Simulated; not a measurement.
Species: pyrazole, C3H4N2, charge 0, multiplicity 1. SMILES: c1n[nH]cc1
Geometry from a B3LYP-D3(BJ)/def2-TZVP optimisation:
```xyz
9

C     -0.7384     0.9406    -0.0018
C     -1.0775    -0.4274     0.0514
N      0.0004    -1.2019     0.0361
N      1.0299    -0.3398    -0.0267
C      0.6375     0.9556    -0.0515
H     -1.3984     1.7901    -0.0037
H     -2.0566    -0.8757     0.0999
H      1.9675    -0.7000    -0.0494
H      1.3452     1.7654    -0.1011
```
Charge 0, spin multiplicity 1.

Property: enthalpy of formation at 298 K, in kcal/mol. Terms: 6-311+G** with 5d; 6-31G* and kin with 6d, 5d where marked; open shells spin-unrestricted; LANL2DZ all-electron up to Ne; spin-orbit terms left out; frozen cores in correlated levels; dispersion terms only where a functional's name holds one; non-relativistic. CBS marks a two-point X^-3 extrapolation of the correlation energy; Hartree-Fock from the larger set (for Q and 5 zeta extrapolated as (X+1)exp(-9√X)). Ab initio and DFT rows: single points at B3LYP-D3(BJ) geometries, with unscaled harmonic terms from B3LYP/6-31G* at its own minima, enthalpies of formation by atomisation with measured atoms.

Measured values: CRC Handbook, as tabulated in the package chemicals; they hold spin-orbit and core effects, anharmonicity. For c1cn[nH]c1 (enthalpy of formation at 298 K) the tabulated value and CCSD(T)/CBS(cc-pVQZ,cc-pV5Z) part by 3.6 kcal/mol: another conformer or state, missing terms or a fault of the table's entry are possible.

Value to compare with, the measured value: 42.9 kcal/mol.

```json
[
 {"level": "PBE/STO-3G", "program": "unnamed code", "enthalpy of formation at 298 K (kcal/mol)": "-92.6", "error": "-135.5"},
 {"level": "PBE/3-21G", "program": "unnamed code", "enthalpy of formation at 298 K (kcal/mol)": "31.6", "error": "-11.3"},
 {"level": "PBE/LANL2DZ", "program": "unnamed code", "enthalpy of formation at 298 K (kcal/mol)": "47.2", "error": "4.3"},
 {"level": "PBE/6-31G*", "program": "unnamed code", "enthalpy of formation at 298 K (kcal/mol)": "0.4", "error": "-42.5"},
 {"level": "PBE/def2-SVP", "program": "unnamed code", "enthalpy of formation at 298 K (kcal/mol)": "-13.9", "error": "-56.8"},
 {"level": "PBE/6-311+G**", "program": "unnamed code", "enthalpy of formation at 298 K (kcal/mol)": "5.6", "error": "-37.3"},
 {"level": "PBE/def2-TZVPD", "program": "unnamed code", "enthalpy of formation at 298 K (kcal/mol)": "-2.2", "error": "-45.1"},
 {"level": "CCSD(T)/CBS(cc-pVQZ,cc-pV5Z)", "program": "unnamed code", "enthalpy of formation at 298 K (kcal/mol)": "46.5", "error": "3.6"}
]
```

Among the 6 habitual levels, PBE/STO-3G lies farthest from the measured value (-135.5 kcal/mol) and PBE/LANL2DZ nearest (4.3); 1 of 6 lie above it, and their mean absolute error is 47.9 kcal/mol, the median 39.9. One case shows no general order.

The sets are all those run for this method; left out are runs that failed, that the program found above a lower state of the same kind, or whose <S^2> lies over 0.5 above the pure value.
